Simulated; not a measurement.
Values are calculated unless marked as measured or tabulated.
Lr+, 102 electrons, occupied as [Rn] 5f14 6d0.5 7s1.5 (fractional occupations, a model configuration).

Level of theory: scalar-relativistic Kohn-Sham, PBE, spin-polarised, spherical densities, point nucleus; open shells are filled with parallel spins first (spin-orbit coupling, left out, can overturn this in heavy ions) (a radial shooting solver on a logarithmic mesh with Libxc functionals).

Energy parts (eV):
| part | energy |
|---|---|
| total | -1021760.73 |
| kinetic | 1280330.21 |
| electron-nucleus | -2658868.17 |
| Hartree | 372630.43 |
| exchange-correlation | -15853.20 |

Orbitals (lengths in bohr, moments of r in powers of bohr; r(max) is where P^2 peaks):
orbital  occ.  eigenvalue (eV)    r(max)      <r^2>
1s up       1        -154358.4  0.006451  0.0001855
1s down     1        -154358.4  0.006451  0.0001855
2s up       1        -30207.35   0.04001   0.002731
2s down     1        -30207.34   0.04001   0.002731
2p up       3        -23834.08   0.03566   0.002641
2p down     3        -23834.07   0.03566   0.002641
3s up       1        -7894.657    0.1145    0.01760
3s down     1        -7894.656    0.1145    0.01760
3p up       3        -6172.183    0.1206    0.02000
3p down     3        -6172.183    0.1206    0.02000
3d up       5        -4954.028   0.09921    0.01686
3d down     5        -4954.024   0.09922    0.01686
4s up       1        -2143.337    0.2538    0.07943
4s down     1        -2143.330    0.2538    0.07943
4p up       3        -1584.721    0.2777    0.09657
4p down     3        -1584.714    0.2777    0.09657
4d up       5        -1120.379    0.2801     0.1042
4d down     5        -1120.372    0.2801     0.1042
4f up       7        -659.9793    0.2385    0.09723
4f down     7        -659.9733    0.2385    0.09723
5s up       1        -507.0674    0.5133     0.3191
5s down     1        -507.0580    0.5133     0.3191
5p up       3        -326.6651    0.5789     0.4182
5p down     3        -326.6589    0.5789     0.4182
5d up       5        -165.3728    0.6430     0.5596
5d down     5        -165.3645    0.6430     0.5595
6s up       1         -78.4711     1.069      1.533
6s down     1         -78.3709     1.068      1.529
6p up       3         -37.2596     1.317      2.567
6p down     3         -37.0001     1.315      2.546
5f up       7         -19.1164    0.7626      1.203
5f down     7         -19.0441    0.7624      1.192
7s up       1         -11.5146     2.778      11.40
7s down   0.5         -10.8553     2.777      11.57
6d up     0.5          -7.9377     2.029      8.668
6d down     0          -7.3536     2.006      8.715

The highest occupied level is 6d up at -7.938 eV. The density falls to 0.001 e/bohr^3 at r = 4.50 bohr.

The calculation behind this took 0.47 s of wall time on one thread (processor not recorded).
